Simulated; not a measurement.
Results of a calculation; reference values are marked as such.
Question: All-electron atom: Hs3.5+ in [Rn] 5f14 7s(up 0.5, down 0.5) 6d(up 2, down 1.5) (fractional occupations, a model configuration). Code: a radial shooting solver on a logarithmic mesh with Libxc functionals. Model: scalar-relativistic Kohn-Sham, r2SCAN, spin-polarised, spherical densities, finite nucleus; meta-GGA in the generalised Kohn-Sham scheme; Fermi nuclear charge, rms radius 5.97 fm (estimated from 0.836 A^(1/3) + 0.57 fm). Some entries of the table are withheld. Estimate them.

| orbital | occ. | eigenvalue (eV) | <1/r> (bohr^-1) | r(max) (bohr) |
|---|---|---|---|---|
| 1s down | 1 | -174340.4 | 170.6 | 0.005801 |
| 1s up | 1 | -174340.4 | 170.6 | 0.005801 |
| 2s up | 1 | -34934.97 | 40.33 | 0.03681 |
| 2s down | 1 | -34934.95 | 40.33 | 0.03681 |
| 2p up | 3 | -26922.42 | 29.85 | 0.03346 |
| 2p down | 3 | -26922.39 | 29.85 | 0.03346 |
| 3s up | 1 | -9308.908 | 14.51 | 0.1059 |
| 3s down | 1 | -9308.905 | 14.51 | 0.1059 |
| 3p up | 3 | -7153.655 | 11.66 | 0.1132 |
| 3p down | 3 | -7153.651 | 11.66 | 0.1132 |
| 3d up | 5 | -5737.088 | 10.55 | 0.09364 |
| 3d down | 5 | -5737.073 | 10.55 | 0.09364 |
| 4s up | 1 | -2635.481 | 6.350 | 0.2348 |
| 4s down | 1 | -2635.466 | 6.350 | 0.2348 |
| 4p up | 3 | -1935.506 | 5.277 | 0.2595 |
| 4p down | 3 | -1935.496 | 5.277 | 0.2595 |
| 4d up | 5 | -1393.416 | 4.731 | 0.2621 |
| 4d down | 5 | -1393.401 | 4.731 | 0.2621 |
| 4f up | 7 | -875.4608 | 4.375 | 0.2222 |
| 4f down | 7 | -875.4448 | 4.375 | 0.2222 |
| 5s up | 1 | -683.4471 | 2.971 | 0.4718 |
| 5s down | 1 | -683.3960 | 2.971 | 0.4718 |
| 5p up | 3 | -455.0584 | 2.469 | 0.5351 |
| 5p down | 3 | -455.0183 | 2.469 | 0.5351 |
| 5d up | 5 | -261.2049 | 2.102 | 0.5902 |
| 5d down | 5 | -261.1736 | 2.101 | 0.5903 |
| 6s up | 1 | -145.1055 | 1.320 | 0.9551 |
| 6s down | 1 | -144.9429 | 1.322 | 0.9546 |
| 6p up | 3 | -86.4678 | 1.022 | 1.157 |
| 6p down | 3 | -86.0939 | 1.025 | 1.155 |
| 5f up | 7 | -82.5907 | 1.633 | 0.6682 |
| 5f down | 7 | -82.5161 | 1.634 | 0.6682 |
| 6d up | 2 | -40.1609 | 0.7217 | 1.511 |
| 6d down | 1.5 | -39.6705 | 0.7213 | 1.509 |
| 7s up | 0.5 | (1) | 0.5530 | 2.139 |
| 7s down | 0.5 | (2) | 0.5491 | 2.147 |

Answer: 
(1) 7s up eigenvalue (eV): -38.4361
(2) 7s down eigenvalue (eV): -38.0523

Timing: the calculation behind this took 0.32 s on one thread (processor not recorded).
